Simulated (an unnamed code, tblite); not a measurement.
Forces on trans-FeF2(en)2 (C4H16F2FeN4) at its r2SCAN-D4/def2-SVP geometry. Total charge 0; quintet.

The xTB rows come from tblite. Single mean-field runs in def2-TZVP are fitted with def2-universal-jkfit.

GFN1-xTB (tblite), largest force 0.68 eV/Å:

```xyz
27
positions Å, forces eV/Å
C    -1.711    2.116   -1.386    0.110    0.496   -0.015
C    -0.852    1.526   -2.498   -0.339   -0.168   -0.338
C     1.889   -1.879    1.478    0.387    0.158    0.282
C     0.688   -1.751    2.408   -0.150   -0.483    0.068
F    -1.126   -1.440   -0.633    0.015    0.002    0.004
F     1.118    1.424    0.623    0.003    0.005   -0.009
Fe   -0.006   -0.009   -0.004   -0.005    0.001    0.004
N    -1.912    1.138   -0.323   -0.248   -0.433    0.171
N     0.403    1.016   -1.960    0.480    0.099    0.174
N     1.484   -1.684    0.091   -0.220   -0.199   -0.433
N     0.011   -0.478    2.194   -0.009    0.517    0.072
H    -2.321    0.259   -0.661   -0.058    0.667   -0.058
H    -2.489    1.510    0.428    0.148   -0.046   -0.322
H    -2.652    2.494   -1.836    0.097   -0.289    0.269
H    -1.186    2.984   -0.948   -0.152   -0.187   -0.081
H    -1.390    0.676   -2.955    0.145    0.195    0.070
H    -0.727    2.297   -3.286    0.247   -0.197    0.252
H     0.932    1.725   -1.438   -0.353   -0.089   -0.546
H     0.997    0.627   -2.690   -0.254    0.191    0.161
H     0.735   -2.322   -0.202    0.554    0.020    0.339
H     2.271   -1.778   -0.548   -0.202   -0.028    0.294
H     2.377   -2.856    1.674   -0.186    0.171   -0.315
H     2.621   -1.090    1.726   -0.135   -0.200   -0.073
H    -0.032   -2.558    2.180    0.143    0.193    0.084
H     1.037   -1.909    3.450   -0.165    0.309   -0.207
H     0.635    0.330    2.306   -0.166   -0.593    0.285
H    -0.793   -0.369    2.810    0.312   -0.111   -0.131
```

GFN2-xTB (tblite), largest force 1.96 eV/Å:

```
C -0.099 0.332 0.179
C -0.009 -0.173 -0.349
C 0.384 0.045 -0.028
C -0.272 -0.204 0.196
F -1.124 -1.452 -0.636
F 1.143 1.457 0.627
Fe -0.015 -0.007 0.004
N -1.143 0.421 -0.121
N 0.420 0.618 -0.980
N 0.710 -1.015 -0.121
N 0.031 -0.023 1.213
H 0.018 0.516 -0.015
H 0.071 -0.040 -0.242
H 0.082 -0.168 0.126
H -0.112 -0.278 -0.073
H 0.174 0.191 0.168
H 0.110 -0.104 0.165
H -0.296 -0.128 -0.388
H -0.163 0.164 0.104
H 0.415 0.084 0.261
H -0.142 -0.053 0.202
H -0.127 0.108 -0.149
H -0.229 -0.176 -0.110
H 0.164 0.261 0.015
H -0.068 0.162 -0.142
H -0.162 -0.473 0.158
H 0.240 -0.065 -0.062
```

PBE-D4/def2-TZVP (unnamed code), largest force 0.41 eV/Å:

```
C -0.046 0.305 -0.178
C -0.233 0.098 -0.257
C 0.221 -0.089 0.269
C 0.071 -0.311 0.160
F -0.232 -0.291 -0.127
F 0.238 0.305 0.136
Fe 0.006 0.002 -0.002
N -0.049 -0.097 0.101
N 0.132 -0.033 0.028
N -0.030 -0.008 -0.140
N -0.065 0.128 0.009
H -0.098 0.003 -0.033
H 0.000 0.020 0.077
H 0.056 -0.041 0.028
H -0.050 -0.039 -0.021
H 0.039 0.055 0.004
H 0.002 -0.042 0.060
H 0.034 0.064 -0.043
H 0.032 -0.067 -0.031
H 0.019 -0.090 -0.007
H 0.048 0.039 -0.051
H -0.043 0.056 -0.021
H -0.023 -0.061 -0.018
H 0.035 0.045 0.034
H -0.016 0.026 -0.069
H 0.031 0.019 0.089
H -0.079 0.006 0.003
```

Wall-clock times with 27 atoms in the input: PBE-D4/def2-TZVP single point in the unnamed code, 8.5 s on one NVIDIA H100 GPU, with 2 threads of AMD EPYC 7R13. The hosts and some GPUs were shared, and the unnamed code was a development build.
